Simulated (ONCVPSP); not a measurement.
Building the ONCV potential for Cu (PBE, fully relativistic).

- Element: copper (Cu)
- Generator: ONCVPSP 4.0.1
- Type: optimised norm-conserving Vanderbilt (ONCV)
- Functional: PBE
- Relativity: fully relativistic
- Frozen core: [Ne]
- Valence charge: 19
- Reference configuration: 3s2 3p6 3d10 4s1
- Partial waves: 3s+4s: rc 1.25 bohr, ncon 4, nbas 7, qcut 12.7 1/bohr, 2 projectors; 3p: rc 0.70 bohr, ncon 4, nbas 7, qcut 12.9 1/bohr, 3 projectors, debl 3 Ha; 3d: rc 1.45 bohr, ncon 4, nbas 8, qcut 10.8 1/bohr, 2 projectors, debl 3.3 Ha
- Local potential: polynomial inside 0.45 bohr (lpopt 5, dvloc0 1 Ha)
- Core correction: Teter function fitted to the true core (icmod 2), fcfact 0.7

Open shells are filled in proportion to 2j + 1.

All-electron outer shells of the reference configuration (PBE, scalar-relativistic, ld1.x):

```json
{"shell": "2p", "level (eV)": "-916.98", "outermost node (bohr)": "–", "outermost maximum (bohr)": "0.16"}
{"shell": "3s", "level (eV)": "-114.70", "outermost node (bohr)": "0.29", "outermost maximum (bohr)": "0.61"}
{"shell": "3p", "level (eV)": "-72.14", "outermost node (bohr)": "0.26", "outermost maximum (bohr)": "0.62"}
{"shell": "3d", "level (eV)": "-5.04", "outermost node (bohr)": "–", "outermost maximum (bohr)": "0.60"}
{"shell": "4s", "level (eV)": "-4.61", "outermost node (bohr)": "0.89", "outermost maximum (bohr)": "2.27"}
```

Calculated quality:

```
Cutoffs needed             : 84 Ha and 257 Ha (the cutoffs (Ha) at which the residual kinetic energy of the hardest occupied pseudo-wave falls to 1 and 0.1 mHa per electron)
Ghost test                 : ghosts flagged at negative energy: p3/2 at -2316.5 eV, p1/2 at -3068.9 eV; GHOST(+) flagged for s at 237.6 eV; a true bound ghost makes a file unfit for plane-wave use
Configuration tests        : 1 of 4 tests not solved or not reliable
rms error of d²Exc/dni dnj : 8.38 mHa without and 6.21 mHa with the model core
```

Generation and tests took about 6.4 s on one core of a shared server CPU.
